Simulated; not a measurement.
Bh+, 106 electrons, occupied as [Rn] 5f14 6d4 7s2. All-electron calculation, Dirac Kohn-Sham, PBEsol, spin-unpolarised, spherical densities, finite nucleus; open shells fill j = l - 1/2 first; Fermi nuclear charge, rms radius 5.97 fm (estimated from 0.836 A^(1/3) + 0.57 fm). Program: a radial shooting solver on a logarithmic mesh with Libxc functionals.

Spin-orbit splittings of the eigenvalues, e(l+1/2) - e(l-1/2), with zeta = 2 splitting/(2l+1) and mean radii in bohr:

shell  occ.  splitting (eV)  zeta (eV)  <r> j=l-1/2  <r> j=l+1/2
2p        6            8386       5591      0.03455      0.04706
3p        6            2006       1337       0.1074       0.1297
3d       10           362.2      144.9       0.1108       0.1171
4p        6           560.8      373.9       0.2446       0.2860
4d       10           94.84      37.94       0.2781       0.2894
4f       14           27.34      7.812       0.2696       0.2749
5p        6           154.5      103.0       0.5078       0.5920
5d       10           22.37      8.948       0.6345       0.6614
5f       14           4.086      1.167       0.8219       0.8443
6p        6           27.71      18.47        1.147        1.401
6d        4           1.812     0.7247        1.991        2.141

Run time: the run behind this took 0.3 s (wall time) on one thread (processor not recorded).
